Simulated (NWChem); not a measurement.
```
             SMILES  formula  geometry optimised at
-  ----------------  -------  ---------------------
A  [O]=[Hf]([F])[F]    HfOF2          PBE0/def2-SVP
B           [I][Ag]      AgI          PBE0/def2-SVP
C  [F][Ti](=[O])[F]    TiOF2          PBE0/def2-SVP
D                II       I2          PBE0/def2-SVP
```

Task: Rank by lowest singlet excitation energy, lowest first, as NWChem gives it at CAM-B3LYP/def2-SVPD, TDA; def2 core potentials past Kr.

Result: D (2.22 eV), B (2.76 eV), A (3.64 eV), C (4.30 eV)
